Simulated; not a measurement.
All-electron atom: the uranium ion U68+ in [Ar] 3d6 (the NIST ground configuration).

Calculated with a radial shooting solver on a logarithmic mesh with Libxc functionals: scalar-relativistic Kohn-Sham, SCAN, spin-polarised, spherical densities, finite nucleus; open shells are filled with parallel spins first (spin-orbit coupling, left out, can overturn this in heavy ions); meta-GGA in the generalised Kohn-Sham scheme; Fermi nuclear charge, rms radius 5.8571 fm.

Energy parts (eV):
part                       energy
total                  -630936.02
kinetic                 760371.28
electron-nucleus      -1462328.06
Hartree                  78781.27
exchange-correlation     -7760.52

Orbitals (lengths in bohr, moments of r in powers of bohr; <r^-3> diverges for s and p1/2; r(90%) holds 90 % of the orbital's charge):
| orbital | occ. | eigenvalue (eV) | <r^2> | <r^-3> | r(90%) | <r> |
|---|---|---|---|---|---|---|
| 1s up | 1 | -121049.4 | 0.0002619 | - | 0.0253 | 0.01365 |
| 1s down | 1 | -121048.4 | 0.0002619 | - | 0.0253 | 0.01365 |
| 2s up | 1 | -26632.65 | 0.003876 | - | 0.0891 | 0.05708 |
| 2s down | 1 | -26605.34 | 0.003871 | - | 0.0890 | 0.05703 |
| 2p up | 3 | -22972.01 | 0.003454 | 47960 | 0.0868 | 0.05311 |
| 2p down | 3 | -22947.72 | 0.003447 | 48060 | 0.0867 | 0.05305 |
| 3s up | 1 | -9977.437 | 0.02327 | - | 0.209 | 0.1427 |
| 3s down | 1 | -9939.048 | 0.02335 | - | 0.209 | 0.1429 |
| 3p up | 3 | -8932.970 | 0.02435 | 12800 | 0.216 | 0.1450 |
| 3p down | 3 | -8895.640 | 0.02445 | 12720 | 0.216 | 0.1453 |
| 3d up | 5 | -8118.851 | 0.01967 | 1446 | 0.199 | 0.1304 |
| 3d down | 1 | -8072.698 | 0.01977 | 1441 | 0.200 | 0.1307 |

The highest occupied level is 3d down at -8072.7 eV. Spin moment in Bohr magnetons: 4. Summed over all electrons, <r^2> = 0.3401 bohr^2, which gives a Langevin (diamagnetic) susceptibility term of -0.269 x 10^-6 cm^3/mol. For comparison, the ionisation energy in NIST's Atomic Spectra Database is 8090 eV (theoretical). In exact Kohn-Sham theory the highest level is minus the ionisation energy; the functional's error, spin-orbit coupling or QED terms that a run lacks, the filling of open shells and the uncertainty of a tabulated value can all part the two. The spin density at the nucleus is -194.0 e/bohr^3 (1s -67.3, 2s -777.0, 3s 650.2).

Empty levels of this run are not shown, since the potential may be unsettled where no density lies.

The run behind this needed 0.18 s of wall time on one thread (processor not recorded).
